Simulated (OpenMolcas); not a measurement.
An OpenMolcas run meant for Rn⁶⁺ (ANO-RCC-VTZP, DKH2; inactive shells 1s 2s 2p 3s 3p 3d 4s 4p 4d 4f 5s 5p 5d; intended active space 2 electrons in 8 orbitals (6s 6p 7s 7p)). One step of its input:

```
&CASPT2
Multistate=1 1
Frozen=15 19
IPEA=0.25
Shift=2.0
MaxIter=60
WThr=0.0 0.3 0.05
PrWF=0.5
NoMix
```

The run finished. Its levels beside those of a sound run (SS-CASPT2, IPEA 0.25 Eh, imaginary shift 0.1 Eh (closed shells correlated: 5d)), in cm-1 above each run's lowest level:

```tsv
Level	This run	Usual run
6s2 1S0	0.0	0.0
6s 6p 3P* 0	107165	107400
6s 6p 3P* 1	114411	114317
6s 6p 3P* 2	149731	149966
6s 6p 1P* 1	172518	170440
```

Which setting is unsound, and how much does it matter here?

The level shift is far above the usual 0.1 to 0.3 hartree and damps the second-order energy. Against the sound run the excited levels shown move by 660 cm-1 on average and by 2100 cm-1 at most.

Some high roots are left out of the spin-orbit mixing, which shifts the levels that they would mix with. Active for correlation alone: 7p 7s; no level in the range computed is led by a configuration that fills them, so any true level of that kind is missing. Spin-orbit splittings of 6p shells tend to come out small when the coupling is added on scalar orbitals. Only configurations of the active space appear.

* marks odd parity.

Run times: of two timed runs behind this, the shorter took 3.5 s of wall time and the longer 3.6 s, on one thread (processor not recorded). Launch command: `OMP_NUM_THREADS=1 MOLCAS_MEM=2252 MOLCAS_PROJECT=a pymolcas a.inp > a.log`.
